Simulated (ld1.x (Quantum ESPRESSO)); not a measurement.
**Configuration tests for V (Z = 23) (TM semilocal)**

ld1.x (Quantum ESPRESSO) 7.5 input, shortened:

```
&input
   title='V', zed=23., rel=1, dft='PBE', iswitch=3,
   config='[Ar] 3d3 4s2 4p0'
 /
 &inputp
   pseudotype=1, tm=.true., lloc=2,
   nlcc=.true., new_core_ps=.true.
 /
3
3S  1  0   2.00   0.00  1.40  1.40  0.0
3P  2  1   6.00   0.00  1.40  1.40  0.0
3D  3  2   3.00   0.00  1.10  1.10  0.0
 &test
   configts(1)='3s2 3p6 3d3 4s2 4p0'
 /
```

Occupied shells without a wave of their own: 4s. They enter only through the test configuration that unscreens the potential, and ld1.x also counts them in the model core charge.

Energies are relative to the spin-unpolarised reference configuration 3s2 3p6 3d3 4s2 4p0; without spin polarisation the order of configurations can differ from experiment.

ld1.x takes every shell without a wave as core, so the model core holds the 4s electrons as well and exchange and correlation see them twice. This cancels in the reference configuration, but the file is broken for other ones, and its errors say nothing about a proper core correction.

| valence configuration | charge | ΔE all-electron (eV) | error AE − PS (meV) |
| --- | --- | --- | --- |
| 3s2 3p6 3d3 4s1 4p0 | +1 | 7.735 | -734 |
| 3s2 3p6 3d3 4s0 4p0 | +2 | 22.031 | -2177 |
| 3s2 3p6 3d2 4s0 4p0 | +3 | 50.928 | -3265 |
| 3s2 3p6 3d3 4s0 4p2 | 0 | 6.855 | -1075 |
| 3s2 3p6 3d1 4s0 4p0 | +4 | 96.802 | -4365 |
| 3s2 3p6 3d3 4s0 4p1 | +1 | 11.840 | -1341 |
| 3s2 3p6 3d3 4s1 4p1 | 0 | 3.347 | -482 |

The potential misses its own reference levels by up to 0.4 eV.

The run behind this took 1.1 s (wall time) on one thread (processor not recorded).
